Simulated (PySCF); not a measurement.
## Calculated properties of `C[O](C)->[Sn]([F])([F])([F])([F])<-[O](C)C` (cis-Sn(OMe2)2F4)

cis-Sn(OMe2)2F4, C4H12F4O2Sn.
Cartesian coordinates in Å at the PBE0-D3(BJ)/def2-SVP level; atoms count from 1:
```xyz
23
C4H12F4O2Sn angstrom
Sn    -1.0877   -0.0523   -1.1091
O     -0.9031    0.0663    1.1465
C     -1.8701   -0.6961    1.8619
C     -0.5460    1.2917    1.7679
H     -1.9834   -1.6412    1.3201
H     -2.8319   -0.1628    1.8949
H     -1.4963   -0.8836    2.8807
H     -1.4196    1.9581    1.8427
H     -0.1439    1.0808    2.7715
H      0.2117    1.7660    1.1375
F     -0.7899   -0.1929   -3.0114
O      1.1660   -0.0604   -0.8797
C      1.8673    0.6873   -1.8679
C      1.8329   -1.2381   -0.4509
H      1.2846    1.5985   -2.0403
H      1.9495    0.1095   -2.8007
H      2.8667    0.9419   -1.4814
H      1.9543   -1.9419   -1.2891
H      2.8175   -0.9633   -0.0408
H      1.2076   -1.7025    0.3169
F     -2.9968    0.0161   -0.8340
F     -0.7447    1.8615   -0.9992
F     -0.8949   -1.9435   -0.6843
```

From PBE0-D3(BJ)/def2-SVP geometry optimisation, gas phase, def2 core potentials past Kr (PySCF):

| Property | Result |
| --- | --- |
| Point group | C2 |
| Rotational constants A, B, C | 0.913, 0.750, 0.627 GHz |

**wB97X-D/def2-SVPD ground state and vertical TDDFT (core frozen in the response) (PySCF)**

| Item | Value |
| --- | --- |
| Dipole moment | 7.56 D |
| HOMO energy | -11.11 eV |
| LUMO energy | 0.29 eV |
| HOMO–LUMO gap | 11.40 eV |
| Lowest singlet excitation | 6.98 eV (178 nm, f = 0.009) |
| Strongest line among the 10 lowest singlet transitions | S8 at 7.98 eV (155 nm, f = 0.097) |
| Lowest triplet excitation (Tamm–Dancoff) | 6.67 eV |
| Static isotropic polarisability | 94.0 au |

From PBE0/pcSseg-1 (def2-TZVP on Sn) ground state and GIAO shieldings (PySCF):

| Item | Value |
| --- | --- |
| Lowest Mulliken atomic charge | -0.66 e on O2/O12 |
| Highest Mulliken atomic charge | +1.74 e on Sn1 |
| 13C chemical shifts (computed TMS as zero) by class | 63.6 (C3/C4/C13/C14) ppm |
| 1H chemical shifts (computed TMS as zero) by class | 3.71 (H5/H6/H7/H8/H9/H10/H15/H16/H17/H18/H19/H20) ppm |
| Isotropic shieldings of nuclei other than C and H, by class | 298 (O2/O12), 336 (F22/F23), 337 (F11/F21) ppm |
| Mayer bond orders between heavy atoms | Sn1–O2 0.21, Sn1–F11 0.83, Sn1–O12 0.21, Sn1–F21 0.83, Sn1–F22 0.76, Sn1–F23 0.76, O2–C3 0.84, O2–C4 0.85, O12–C13 0.84, O12–C14 0.85 |

Monoisotopic mass (most abundant isotopes): 287.9795 u.

The vertical singlet–triplet gap S1 − T1 is 0.31 eV (TDDFT singlet less Tamm–Dancoff triplet; S1: HOMO→LUMO, weight 0.93; T1: HOMO→LUMO, weight 0.90). With B = h/(8π²I), that is 505.379 GHz u Å² over I, the principal moments of inertia are 553.6, 673.9 and 805.7 u Å² (most abundant isotopes). The dipole equals about 25.2 × 10⁻³⁰ C·m (1 D = 3.33564 × 10⁻³⁰ C·m). A dipole of 7.56 D is allowed in C2, and pure rotational transitions are dipole-allowed. The polarisability is 13.92 Å³ as a volume (1 au = 0.148185 Å³). The 10 singlets span 6.98 to 8.04 eV, and their oscillator strengths add up to 0.27.

Geometry: PBE0-D3(BJ)/def2-SVP; no solvent or vibrations. Atoms past krypton carry effective core potentials; spin–orbit coupling is left out. Atoms bound to Sn lack the heavy atom's spin–orbit term in their shielding, so their NMR values are less reliable. NMR classes are plain means over equivalent atoms (diastereotopic ones count apart unless rotation or inversion swaps them), as if these changed places fast; in this geometry the members of some classes differ.

For the NMR shielding job (PBE0/pcSseg-1 (def2-TZVP on Sn)), hardware: 2 threads, AMD EPYC 9R45 (x86_64) (shared host). Cost: 35 s wall, 89 s CPU (grids of density and orbitals included), 2.2 GiB resident at most.
